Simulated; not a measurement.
`C=C[SiH](F)F`. The species carries charge 0 and has multiplicity 1.

```tsv
atom	x (Å)	y (Å)	z (Å)
C1	-0.390	-1.441	-0.372
C2	0.079	-0.241	-0.706
Si3	0.213	1.132	0.508
F4	-0.191	0.582	1.944
F5	1.716	1.642	0.597
H6	-0.706	-1.667	0.643
H7	-0.476	-2.248	-1.093
H8	0.381	-0.067	-1.737
H9	-0.627	2.310	0.216
```

(1) List the harmonic frequencies (cm⁻¹, unscaled) at PBE0-D4/def2-TZVP. (Best estimate.)

(2) Is this a minimum?

(3) Give the ideal-gas thermochemistry at 298.15 K and 1 bar (rigid rotor, harmonic oscillator; point group C1, symmetry number 1).

(4) And at 400, 500, 600, 800 and 1000 K?

Results:

(1) The calculation gave: 83, 164, 244, 323, 406, 546, 686, 826, 844, 903, 951, 1025, 1028, 1045, 1297, 1447, 1673, 2272, 3138, 3151, 3225.

(2) Yes, all 21 modes are real.

(3) Zero-point energy 151.2 kJ/mol; H(298) − E = 169.6 kJ/mol; entropy 326.5 J/(mol·K), of which translation 165.5, rotation 110.2, vibration 50.7; G(298) − E = 72.3 kJ/mol. Modes under 100 cm⁻¹ are hindered rotations or soft bends, so the harmonic entropy is rough.

(4) 
```csv
T (K),H − E (kJ/mol),S (J/mol/K),G − E (kJ/mol)
400,180.0,356.4,37.5
500,191.9,382.8,0.5
600,205.1,406.8,-39.0
800,234.4,448.8,-124.7
1000,266.5,484.7,-218.1
```

Wall-clock times of runs on this molecule (9 atoms): PBE0-D4/def2-TZVP relaxation, 66 s; PBE0-D4/def2-TZVP vibrational analysis, 3.5 min. They ran on 2 threads (processor not recorded). The program was a development build.
